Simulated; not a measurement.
The mean radii <r> (bohr) of the occupied orbitals of an atom or ion are listed with their occupations. Method: scalar-relativistic Kohn-Sham, r2SCAN, spin-polarised, spherical densities, finite nucleus; meta-GGA in the generalised Kohn-Sham scheme; Fermi nuclear charge, rms radius of each element as measured or else 0.836 A^(1/3) + 0.57 fm; computed with a radial shooting solver on a logarithmic mesh with Libxc functionals.

orbital  occ.      <r>
1s down     1  0.01388
1s up       1  0.01388
2s down     1  0.05826
2s up       1  0.05826
2p down     3  0.05413
2p up       3  0.05413
3s up       1   0.1502
3s down     1   0.1502
3p up       3   0.1542
3p down     3   0.1542
3d up       5   0.1403
3d down     5   0.1403
4s up       1   0.3258
4s down     1   0.3259
4p up       3   0.3502
4p down     3   0.3502
4d up       5   0.3640
4d down     5   0.3641
4f up       7   0.3624
4f down     7   0.3623
5s up       1   0.6845
5s down     1   0.6836
5p up       3   0.7695
5p down     3   0.7681
5d up       5   0.9081
5d down     5   0.9061
6s up       1    1.508
6s down     1    1.517
6p up       3    1.815
6p down     3    1.829
5f up       2    1.475

Name the element and its charge. Open shells, if any, are filled with parallel spins first.

Answer. Z = 91, protactinium, charge +3: Pa3+ in [Rn] 5f2. The 1s radius gives Z: for a bare nucleus <r> = (2 gamma + 1)/(2Z) with gamma = sqrt(1 - (Z/c)^2), 0.01371 bohr for Z = 91, and screening makes it slightly larger (0.01388 here). The occupations add up to 88, and the charge is Z minus that.

The calculation behind this needed 0.38 s on one thread of Arm Neoverse N1. The host was shared with other jobs, which can slow a run.
